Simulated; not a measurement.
The numbers below are computed, except where a source is named.
Species: Bh X. Configuration: [Hg] 5f(5/2: 6, 7/2: 7) 6p(1/2: 2, 3/2: 3) (not the ground configuration). Level of theory: Dirac Kohn-Sham, PBE, spin-unpolarised, spherical densities, finite nucleus; Fermi nuclear charge, rms radius 5.97 fm (estimated from 0.836 A^(1/3) + 0.57 fm) (a radial shooting solver on a logarithmic mesh with Libxc functionals).

Unscreened Slater integrals over Kohn-Sham orbitals (hartree). Large and small components are both included.

integral,value
"F0(6p3/2,6p3/2)",0.70470
"F2(6p3/2,6p3/2)",0.39061
"F0(6p3/2,5f7/2)",0.81814
"F2(6p3/2,5f7/2)",0.33755
"G2(6p3/2,5f7/2)",0.16336
"G4(6p3/2,5f7/2)",0.13152
"F0(6p3/2,5f5/2)",0.82191
"F2(6p3/2,5f5/2)",0.33297
"G2(6p3/2,5f5/2)",0.15455
"G4(6p3/2,5f5/2)",0.12558
"F0(6p3/2,6p1/2)",0.75372
"G2(6p3/2,6p1/2)",0.36864
"F0(5f7/2,5f7/2)",1.1183
"F2(5f7/2,5f7/2)",0.57102
"F4(5f7/2,5f7/2)",0.38019
"F6(5f7/2,5f7/2)",0.28220
"F0(5f7/2,5f5/2)",1.1301
"F2(5f7/2,5f5/2)",0.57660
"F4(5f7/2,5f5/2)",0.38390
"G2(5f7/2,5f5/2)",0.57514
"G4(5f7/2,5f5/2)",0.38308
"G6(5f7/2,5f5/2)",0.28439
"F0(5f7/2,6p1/2)",0.91979
"G4(5f7/2,6p1/2)",0.20622
"F0(5f5/2,5f5/2)",1.1424
"F2(5f5/2,5f5/2)",0.58285
"F4(5f5/2,5f5/2)",0.38820
"F0(5f5/2,6p1/2)",0.92534
"G2(5f5/2,6p1/2)",0.26113
"F0(6p1/2,6p1/2)",0.82266

Time and hardware: the run behind this needed 0.18 s (wall time) on one thread (processor not recorded).
